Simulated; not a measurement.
A geometry optimisation of C2H4AlF3O with PBE0-D4/def2-SVP

The starting geometry of this gas-phase singlet was optimised with GFN2-xTB; its bonds are those of `C[C@@H](F)[O][Al]([F])[F]`.

```xyz
11

C    -0.1050    0.4179   -0.7470
C    -0.2521    0.8496    0.6996
Al    0.8366    3.5155    0.6398
F     0.7441    0.2515    1.4417
F     0.3519    4.8884    1.3846
F     2.1964    3.5080   -0.2794
O    -0.1475    2.2049    0.8611
H     0.8493    0.7859   -1.1197
H    -0.9131    0.8441   -1.3332
H    -0.1312   -0.6659   -0.8164
H    -1.2013    0.5121    1.1483
```

Q: Where would you expect an optimisation with PBE0-D4/def2-SVP to take it?

A: It rearranges, giving a structure given below by its coordinates. Distances that change by over a tenth: C2–O7 (1.37 → 1.23 Å), Al3–O7 (1.65 → 1.93 Å). Contacts that open: C2–F4 (1.38 → 3.19 Å). Contacts that close: Al3–F4 (3.36 → 1.67 Å).

The energy falls by 1.31 eV over 46 steps:

```csv
step,E − E(last) (eV)
1,1.312
6,1.242
11,1.113
16,0.609
21,0.410
26,0.294
31,0.051
36,0.009
41,0.001
46,0.000
```

Final geometry (Å):

```yaml
atoms:
  - { symbol: C, position_ang: [-0.1172, 0.4678, -0.6924] }
  - { symbol: C, position_ang: [-1.0136, 1.2418, 0.1835] }
  - { symbol: Al, position_ang: [1.1844, 2.7898, 1.0060] }
  - { symbol: F, position_ang: [1.9038, 1.3501, 1.4656] }
  - { symbol: F, position_ang: [1.1452, 4.0382, 2.0935] }
  - { symbol: F, position_ang: [1.4187, 3.1443, -0.6129] }
  - { symbol: O, position_ang: [-0.6393, 2.1695, 0.8959] }
  - { symbol: H, position_ang: [0.3874, 1.1792, -1.3713] }
  - { symbol: H, position_ang: [-0.6403, -0.3182, -1.2472] }
  - { symbol: H, position_ang: [0.6926, 0.0537, -0.0645] }
  - { symbol: H, position_ang: [-2.0938, 0.9958, 0.2231] }
```

No frequencies were run, so the end isn't proven a minimum. Run with an electronic-structure code, 2.4 min on 2 threads of Arm Neoverse V2, on a shared host.
